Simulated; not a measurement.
Fractional charge and spin in the 6s shell of curium: the spin-up occupation runs from 0 to 1 and the spin-down occupation from 0 to 1; the fullest corner is Cm3+, [Xe] 4f14 5d10 5f(up 3.5, down 3.5) 6p6 6s(up 1, down 1). Method: scalar-relativistic Kohn-Sham, r2SCAN, spin-polarised, spherical densities, finite nucleus; meta-GGA in the generalised Kohn-Sham scheme; Fermi nuclear charge, rms radius of each element as measured or else 0.836 A^(1/3) + 0.57 fm; computed with a radial shooting solver on a logarithmic mesh with Libxc functionals. Energy (eV) above the fullest corner. The planes named below are the two flat planes that join the four corners, with an edge along up + down = one added electron.

down \ up        0     0.25      0.5     0.75       1
0          190.816  163.720  137.507  112.175  87.720
0.25       163.720  137.615  112.384   88.023  64.529
0.5        137.507  112.384   88.124   64.725  42.182
0.75       112.175   88.023   64.725   42.277  20.674
1           87.720   64.529   42.182   20.674   0.000

Corners above the fullest one (they belong to Cm4+ and the next ion): (up 1, down 0) 87.720 eV, (up 0, down 1) 87.720 eV, (up 0, down 0) 190.82 eV. With half an added electron in each spin the energy lies 0.404 eV from the planes, and with half an added electron in spin up alone -1.761 eV. The planes are only a guide here: the flat-plane condition holds for ground states with one frontier orbital, while this shell lies below other occupied shells, so the corners above the fullest one are inner-hole states and not the ground states of those ions.

Cost: 15 timed runs behind this needed 0.27 to 0.33 s of wall time each (median 0.3 s), on one thread (processor not recorded).
